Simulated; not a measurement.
Input:

```yaml
crystal:
  periodic: [false, false, false]
  atoms:
    - { symbol: C, position_ang: [2.07426, -0.72818, -1.56608] }
    - { symbol: C, position_ang: [1.38373, -0.75104, -0.53385] }
    - { symbol: "N", position_ang: [0.66299, -0.06573, 0.27234] }
    - { symbol: Si, position_ang: [-1.13441, 0.26294, 0.14459] }
    - { symbol: H, position_ang: [1.173, 0.34209, 1.06114] }
    - { symbol: H, position_ang: [-1.60343, -0.49022, -1.00677] }
    - { symbol: H, position_ang: [-1.39091, -0.29538, 1.49203] }
    - { symbol: H, position_ang: [-1.16524, 1.72552, 0.13659] }
total_charge: 1
basis:
  gaussian: { orbitals: cc-pVDZ }
hamiltonian:
  xc: pbe0
relax:
  f_tol: 0.015
  max_steps: 40
```

Run as:

```bash
$ dft run input.yaml --threads 1 --pin off --max-ram 2048MiB --backend cpu --events-out ev --progress --plain --runs-dir out
```

Hardware: 1 thread of Arm Neoverse V2, with other jobs on the host.

Roughly how long does this run take, and how much memory?

36 s, with a peak of 0.15 GiB, for 12 ionic steps.
